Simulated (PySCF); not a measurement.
A GIAO shielding run with PySCF (density fitting, non-relativistic, gas phase) on SMILES C=C[SiH2]C(=O)O, C3H6O2Si:

```
$ OMP_NUM_THREADS=1 python probes_run.py task.json out

{"job": {"kind": "nmr", "xc": "B3LYP", "basis": "pcSseg-1", "pop": false}, "charge": 0, "multiplicity": 1}
C      2.288859    -0.026986    -0.815635
C      1.303488    -0.452664    -0.017327
Si    -0.115804     0.616582     0.534145
C     -1.738747    -0.368369     0.182562
O     -1.759885    -1.547089    -0.063321
O     -2.854740     0.370704     0.269731
H      2.324125     0.998436    -1.201559
H      3.108658    -0.684138    -1.126840
H      1.315723    -1.496597     0.321066
H     -0.122692     1.916718    -0.198073
H     -0.105792     0.874063     2.006608
H     -3.603063    -0.229013     0.100011
```

Hardware: 1 thread of an Arm Neoverse V1, shared host.

(1) How large is the calculation?

(2) How long does it take, and how much memory does it need?

(3) And these other runs on the same molecule and hardware: GIAO shielding at B97-D/pcSseg-1; GIAO shielding at BLYP/pcSseg-1; GIAO shielding at BP86/pcSseg-1; GIAO shielding at HF/pcSseg-1; GIAO shielding at KT2/pcSseg-1; GIAO shielding at KT3/pcSseg-1?

Results:

(1) 54 electrons, 139 basis functions and 744 auxiliary functions.

(2) 9.7 s of wall time, with 15 SCF cycles and 5 response iterations; peak memory 0.7 GiB. Times on a shared host scatter by some tens of per cent.

(3) B97-D/pcSseg-1: 139 functions, 16 s; BLYP/pcSseg-1: 139 functions, 16 s; BP86/pcSseg-1: 139 functions, 17 s; HF/pcSseg-1: 139 functions, 5 s; KT2/pcSseg-1: 139 functions, 17 s; KT3/pcSseg-1: 139 functions, 17 s.
